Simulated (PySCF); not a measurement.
Someone meant to run WB97X/6-31G run with PySCF on H₅FO₃Si₂ (SMILES O[Si](O)(F)O[SiH3]), singlet, geometry from GFN2-xTB.

PySCF was given this input:
```python
from pyscf import gto, scf, dft

mol = gto.M(
    atom='''
O     1.288136   -1.323143    0.361199
Si    0.762363    0.137975   -0.042379
O     1.654713    1.273504    0.671417
F     0.895981    0.330575   -1.635431
O    -0.790143    0.278312    0.314683
Si   -2.263719   -0.410376    0.214302
H     2.223692   -1.505999    0.365496
H     1.427057    2.193147    0.569373
H    -2.627147   -0.516354   -1.197635
H    -2.212882   -1.722376    0.853749
H    -3.077223    0.560641    0.942584
''',
    basis='6-31g',
    charge=0,
    spin=0,
    verbose=3,
)

mf = dft.RKS(mol)
mf.xc = 'wb97x'
mf.omega = 0.5669
mf.kernel()
```

Output, abridged:

```
converged SCF energy = -907.428690524876
```

Q: What went wrong, and how is it mended?

A: Omega was given in inverse ångström, but PySCF reads inverse bohr. The run ends without an error, but with the wrong result: -907.42869 Eh against -907.37853 Eh for the correct input (-31.48 kcal/mol). Mend: drop the line or give bohr^-1.
```diff
 mf.xc = 'wb97x'
-mf.omega = 0.5669
 mf.kernel()
```
